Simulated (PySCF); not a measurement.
Isomers of C7H16O, mass 116.120 u with the commonest isotopes. Theory: PBE0-D3(BJ)/def2-SVP geometry optimisation, gas phase in PySCF. One conformer each, none proved a minimum here; rigid rotors.

Problem. Order these by rotational constant A, smallest first.
A. `[CH3:1][CH2:2][O:3][CH2:4][C:5]([CH3:6])([CH3:7])[CH3:8]` with C1–C2–O3–C4 74°, C2–O3–C4–C5 173°
B. `[CH3:1][CH:2]([CH3:3])[C@@H:4]([CH3:5])[C@@H:6]([CH3:7])[OH:8]` with C1–C2–C4–C5 168°, C2–C4–C6–C7 160°, C4–C6–O8–H -65°
C. `[CH3:1][CH2:2][CH2:3][O:4][C:5]([CH3:6])([CH3:7])[CH3:8]` with C1–C2–C3–O4 179°, C2–C3–O4–C5 177°
D. `[CH3:1][CH:2]([CH3:3])[O:4][C:5]([CH3:6])([CH3:7])[CH3:8]` with C1–C2–O4–C5 119°
E. `[CH3:1][CH2:2][C:3]([CH3:4])([CH3:5])[CH2:6][CH2:7][OH:8]` with C1–C2–C3–C4 -178°, C2–C3–C6–C7 -57°, C3–C6–C7–O8 178°, C6–C7–O8–H 58°
F. `[CH3:1][CH2:2][CH2:3][CH2:4][O:5][CH:6]([CH3:7])[CH3:8]` with C1–C2–C3–C4 -177°, C2–C3–C4–O5 59°, C3–C4–O5–C6 82°, C4–O5–C6–C7 -151° (butyl isopropyl ether)
G. `[CH3:1][CH2:2][CH2:3][C@@H:4]([CH3:5])[O:6][CH2:7][CH3:8]` with C1–C2–C3–C4 177°, C2–C3–C4–C5 176°, C3–C4–O6–C7 151°, C4–O6–C7–C8 -85° (2-ethoxypentane)

Solution. E (2416 MHz), G (2480 MHz), B (2564 MHz), D (2941 MHz), A (3608 MHz), F (3709 MHz), C (3922 MHz).

Problem. Order these by out-of-plane moment Σ m c² = (Ia + Ib − Ic)/2, smallest first.
A. `[CH3:1][CH2:2][C:3]([CH3:4])([CH3:5])[CH2:6][CH2:7][OH:8]` with C1–C2–C3–C4 -178°, C2–C3–C6–C7 -57°, C3–C6–C7–O8 178°, C6–C7–O8–H 58° (3,3-dimethylpentan-1-ol)
B. `[CH3:1][CH:2]([CH3:3])[C@@H:4]([CH3:5])[C@@H:6]([CH3:7])[OH:8]` with C1–C2–C4–C5 168°, C2–C4–C6–C7 160°, C4–C6–O8–H -65°
C. `[CH3:1][CH2:2][O:3][CH2:4][C:5]([CH3:6])([CH3:7])[CH3:8]` with C1–C2–O3–C4 74°, C2–O3–C4–C5 173°
D. `[CH3:1][CH2:2][CH2:3][O:4][C:5]([CH3:6])([CH3:7])[CH3:8]` with C1–C2–C3–O4 179°, C2–C3–O4–C5 177°
E. `[CH3:1][CH2:2][CH2:3][CH2:4][O:5][CH:6]([CH3:7])[CH3:8]` with C1–C2–C3–C4 -177°, C2–C3–C4–O5 59°, C3–C4–O5–C6 82°, C4–O5–C6–C7 -151° (butyl isopropyl ether)
F. `[CH3:1][CH:2]([CH3:3])[O:4][C:5]([CH3:6])([CH3:7])[CH3:8]` with C1–C2–O4–C5 119°
G. `[CH3:1][CH2:2][CH2:3][C@@H:4]([CH3:5])[O:6][CH2:7][CH3:8]` with C1–C2–C3–C4 177°, C2–C3–C4–C5 176°, C3–C4–O6–C7 151°, C4–O6–C7–C8 -85° (2-ethoxypentane)

Solution. G (25.79 u·Å²), E (30.41 u·Å²), D (60.44 u·Å²), F (61.56 u·Å²), C (61.97 u·Å²), A (65.14 u·Å²), B (90.47 u·Å²).

Problem. Order these by radius of gyration √(Σ m r²/M), largest first.
A. `[CH3:1][CH2:2][CH2:3][CH2:4][O:5][CH:6]([CH3:7])[CH3:8]` with C1–C2–C3–C4 -177°, C2–C3–C4–O5 59°, C3–C4–O5–C6 82°, C4–O5–C6–C7 -151° (butyl isopropyl ether)
B. `[CH3:1][CH:2]([CH3:3])[O:4][C:5]([CH3:6])([CH3:7])[CH3:8]` with C1–C2–O4–C5 119°
C. `[CH3:1][CH2:2][O:3][CH2:4][C:5]([CH3:6])([CH3:7])[CH3:8]` with C1–C2–O3–C4 74°, C2–O3–C4–C5 173°
D. `[CH3:1][CH2:2][CH2:3][O:4][C:5]([CH3:6])([CH3:7])[CH3:8]` with C1–C2–C3–O4 179°, C2–C3–O4–C5 177°
E. `[CH3:1][CH2:2][C:3]([CH3:4])([CH3:5])[CH2:6][CH2:7][OH:8]` with C1–C2–C3–C4 -178°, C2–C3–C6–C7 -57°, C3–C6–C7–O8 178°, C6–C7–O8–H 58° (3,3-dimethylpentan-1-ol)

Solution. A (2.349 Å), D (2.282 Å), C (2.198 Å), E (2.129 Å), B (2.028 Å).

```
                  SMILES  point group  Ia (u·Å²)  Ib (u·Å²)  Ic (u·Å²)      κ  μa (D)  μb (D)  μc (D)
            CCOCC(C)(C)C           C1     140.07     482.76     498.89  -0.97    0.62    0.51    0.79
          CC(C)OC(C)(C)C           Cs     171.83     367.52     416.24  -0.81    0.22    0.01    1.16
              CCCCOC(C)C           C1     136.26     535.02     610.47  -0.92    0.07    0.29    1.09
            CCCOC(C)(C)C      near Cs     128.86     536.39     544.37  -0.99    0.22    1.04    0.07
         CCC[C@@H](C)OCC           C1     203.82     415.99     568.23  -0.59    0.58    0.10    1.02
CC(C)[C@@H](C)[C@@H](C)O           C1     197.12     362.23     378.41  -0.90    0.45    0.50    1.38
            CCC(C)(C)CCO           C1     209.19     382.04     460.95  -0.66    0.97    1.23    0.16
```

Cost: 7 timed runs behind this (PBE0-D3(BJ)/def2-SVP geometry optimisation; inputs of 24 atoms) took 51 s to 3 min of wall time each (median 84 s), on one thread of Arm Neoverse V1 (where recorded). Some hosts were shared with other jobs, which can slow a run.
